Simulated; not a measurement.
Values are calculated unless marked as measured or tabulated.
Species: Th64+. Configuration: [Ar] 3d8. Code: a radial shooting solver on a logarithmic mesh with Libxc functionals. Model: scalar-relativistic Kohn-Sham, PBE, spin-unpolarised, spherical densities, point nucleus.

Normalised radial functions P(r) = r R(r), r in bohr:

| r | 1s | 2p | 3d |
|---|---|---|---|
| 0.0006167 | 2.0758 | 0.0168 | 0.0000 |
| 0.0007654 | 2.4103 | 0.0238 | 0.0001 |
| 0.0009499 | 2.7898 | 0.0336 | 0.0001 |
| 0.001179 | 3.2163 | 0.0476 | 0.0002 |
| 0.001463 | 3.6896 | 0.0673 | 0.0003 |
| 0.001816 | 4.2067 | 0.0951 | 0.0005 |
| 0.002254 | 4.7598 | 0.1341 | 0.0009 |
| 0.002797 | 5.3351 | 0.1889 | 0.0015 |
| 0.003472 | 5.9103 | 0.2651 | 0.0027 |
| 0.004309 | 6.4530 | 0.3705 | 0.0048 |
| 0.005348 | 6.9197 | 0.5146 | 0.0084 |
| 0.006637 | 7.2562 | 0.7087 | 0.0147 |
| 0.008237 | 7.4011 | 0.9654 | 0.0258 |
| 0.01022 | 7.2939 | 1.2961 | 0.0447 |
| 0.01269 | 6.8887 | 1.7079 | 0.0768 |
| 0.01575 | 6.1715 | 2.1974 | 0.1301 |
| 0.01954 | 5.1790 | 2.7435 | 0.2163 |
| 0.02426 | 4.0080 | 3.2982 | 0.3517 |
| 0.0301 | 2.8058 | 3.7823 | 0.5554 |
| 0.03736 | 1.7347 | 4.0903 | 0.8462 |
| 0.04637 | 0.9194 | 4.1132 | 1.2331 |
| 0.05709 | 0.4169 | 3.7999 | 1.6831 |
| 0.07085 | 0.1456 | 3.1415 | 2.1783 |
| 0.08794 | 0.0381 | 2.2693 | 2.6005 |
| 0.1091 | 0.0070 | 1.3888 | 2.8140 |
| 0.1355 | 0.0008 | 0.6931 | 2.7003 |
| 0.1681 | 0.0001 | 0.2691 | 2.2374 |
| 0.2086 | 0.0000 | 0.0766 | 1.5478 |
| 0.259 | 0.0000 | 0.0149 | 0.8571 |
| 0.3214 | 0.0000 | 0.0018 | 0.3602 |
| 0.3989 | 0.0000 | 0.0001 | 0.1072 |
| 0.495 | 0.0000 | 0.0000 | 0.0208 |

1s: eigenvalue -114387 eV, 0 radial nodes, <r> = 0.0141 bohr, 90 % of the charge inside 0.0260 bohr. 2p: eigenvalue -21302 eV, 0 radial nodes, <r> = 0.0546 bohr, 90 % of the charge inside 0.0892 bohr. 3d: eigenvalue -7305.1 eV, 0 radial nodes, <r> = 0.136 bohr, 90 % of the charge inside 0.208 bohr.

The run behind this took 0.08 s of wall time on one thread (processor not recorded).
